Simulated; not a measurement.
Results of a calculation; reference values are marked as such.
Kinetic energies: the exact non-interacting value of the Kohn-Sham orbitals and orbital-free approximations, in hartree. Species: La3+ [Xe]; Tc2+ [Kr] 4d5; Ag+ [Kr] 4d10. Level of theory: non-relativistic Kohn-Sham, exchange-only PBE, spin-polarised, spherical densities, point nucleus (a radial shooting solver on a logarithmic mesh with Libxc functionals). Every spin shell is full or empty, so the densities are truly spherical. Functionals are evaluated on that one density, not self-consistently.

| functional | La3+ | Tc2+ | Ag+ |
|---|---|---|---|
| exact | 8219.01 | 4203.51 | 5196.86 |
| Thomas-Fermi | 7796.7 | 3971.0 | 4916.8 |
| von Weizsacker | 3274.2 | 1837.6 | 2204.0 |
| TF + vW | 11071 | 5808.6 | 7120.8 |
| TF + vW/9 | 8160.5 | 4175.2 | 5161.7 |
| TF + vW/5 | 8451.6 | 4338.5 | 5357.6 |
| LC94 | 8221.1 | 4206.8 | 5200.6 |
| APBEK | 8224.8 | 4209.5 | 5203.6 |
| revAPBEK | 8238.4 | 4217.7 | 5213.2 |
| Perdew 92 | 8161.2 | 4175.6 | 5162.2 |
| LKT | 9716.4 | 5059.8 | 6218.1 |
| PG1 | 9392.1 | 4878.2 | 6000.0 |
| DePristo-Kress | 8206.5 | 4201.0 | 5192.6 |

Run times: 3 timed runs behind this needed 0.28 to 0.32 s of wall time each, on one thread (processor not recorded).
